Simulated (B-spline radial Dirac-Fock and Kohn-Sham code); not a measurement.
**Core and valence levels of Bh³⁶⁺**

System: bohrium as Bh³⁶⁺, configuration [Xe] 4f14 5d3 (predicted ground configuration); nuclear rms radius 5.9733 fm (A = 270).

Method: Dirac-Fock ΔSCF + Breit + QED. Computed with a radial atomic solver. The model has no electron correlation. Energies are counted from the vacuum level.

All terms are in eV, carry their sign (relaxation lowers the binding energy) and add up to the binding energy; ⟨r⟩ is the mean radius of the orbital in the initial state.

```csv
subshell,−ε (Koopmans),relaxation,Gaunt,retardation,QED,binding energy,⟨r⟩ (bohr)
K,171419.8,-104.28,-918.59,89.45,-444.96,170041.5,0.011
L1,35233.0,-54.82,-123.48,10.40,-82.01,34983.1,0.044
L2,34202.4,-62.15,-203.77,15.97,-13.98,33938.4,0.035
L3,25804.8,-51.95,-116.11,30.26,-12.05,25655.0,0.047
M1,10266.2,-25.53,-26.97,2.52,-18.88,10197.3,0.116
M2,9786.8,-27.54,-43.05,2.66,-3.77,9715.1,0.107
M3,7756.8,-22.39,-24.11,6.58,-3.52,7713.4,0.129
M4,7025.0,-26.44,-18.87,2.01,1.11,6982.8,0.111
M5,6660.5,-24.89,-13.58,2.18,0.29,6624.5,0.117
N1,3704.6,-7.38,-7.43,0.74,-5.35,3685.2,0.247
N2,3475.3,-7.73,-11.61,0.72,-0.94,3455.7,0.243
N3,2893.2,-5.62,-6.08,1.82,-0.94,2882.4,0.282
N4,2537.1,-6.23,-4.14,0.41,0.34,2527.5,0.274
N5,2437.1,-5.68,-2.76,0.48,0.13,2429.3,0.284
N6,1974.3,-6.88,-1.05,0.00,0.38,1966.7,0.263
N7,1945.4,-6.57,-0.40,0.01,0.28,1938.7,0.268
O1,1691.4,-1.09,-2.46,0.25,-1.71,1686.4,0.475
O2,1582.0,-1.14,-3.63,0.22,-0.28,1577.2,0.480
O3,1395.0,-0.78,-1.95,0.61,-0.29,1392.6,0.541
"O4,5",1221.0,-0.69,-1.00,0.17,0.07,1219.6,0.571
```

For the deepest level, K (1s), the Breit terms make up -0.488 % of the binding energy, QED -0.262 % and orbital relaxation -0.061 %.

Going to the tabulated ground configuration of the next ion removes an electron from O4,5 (5d), computed at 1219.6 eV. NIST lists 1237 ± 5 eV as the ionisation energy of this species (theoretical), +17.44 eV from the computed value. Where a p, d or f shell is open in either ion the computed value averages over both j values and all terms, while the table refers to the lowest levels; that difference holds spin-orbit splitting (largest in heavy or highly charged ions), term energies where several electrons share open shells, and correlation, and it can reach 10 % or more.
